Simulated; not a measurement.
C₂H₅AlF₂O (`[OH][Al]([F])[CH2]CF`). Total charge 0; spin multiplicity 1.

```xyz
11

O     2.0289   -1.0474    0.1038
Al    0.5195   -1.1801   -0.6342
F     0.2086   -2.4329   -1.6611
C    -0.8526    0.1457   -0.2739
C    -0.4594    1.2201    0.7022
F    -1.5043    2.1201    0.8865
H     2.7597   -1.6508   -0.0174
H    -1.1406    0.5986   -1.2302
H    -1.7442   -0.3798    0.0879
H    -0.2159    0.8091    1.6863
H     0.4003    1.7975    0.3500
```

Question: What are the harmonic wavenumbers in cm⁻¹ at PBE0-D4/def2-TZVP (finite differences of forces, unscaled)? (An estimate is asked.)

Answer: the program gave: 33, 83, 91, 212, 253, 266, 366, 381, 614, 645, 652, 830, 900, 924, 1032, 1078, 1158, 1217, 1318, 1400, 1456, 1503, 3040, 3057, 3078, 3108, 3965.

Question: Is this a minimum?

Answer: Yes, all 27 modes are real.

Question: Give the ideal-gas thermochemistry at 298.15 K and 1 bar (rigid rotor, harmonic oscillator; point group Cs, symmetry number 1).

Answer: Zero-point energy 195.3 kJ/mol; H(298) − E = 219.1 kJ/mol; entropy 379.4 J/(mol·K), of which translation 167.5, rotation 117.8, vibration 94.2; G(298) − E = 106.0 kJ/mol. Modes under 100 cm⁻¹ are hindered rotations or soft bends, so the harmonic entropy is rough.

Question: And at 400, 500, 600, 800 and 1000 K?

Answer: 
```
T (K)  H − E (kJ/mol)  S (J/mol/K)  G − E (kJ/mol)
  400           232.2        417.1            65.4
  500           247.0        450.0            22.0
  600           263.3        479.7           -24.5
  800           299.4        531.4          -125.8
 1000           338.8        575.4          -236.6
```

Question: Rotational constants (cm⁻¹)?

Answer: 0.1953, 0.04139, 0.03459.

Wall times of runs on this molecule (11 atoms): PBE0-D4/def2-TZVP relaxation, 30 s; PBE0-D4/def2-TZVP vibrational analysis, 6.2 min. They ran on 4 threads of Arm Neoverse V1 (where recorded). Some hosts were shared, so the times are rough. The program was a development build.
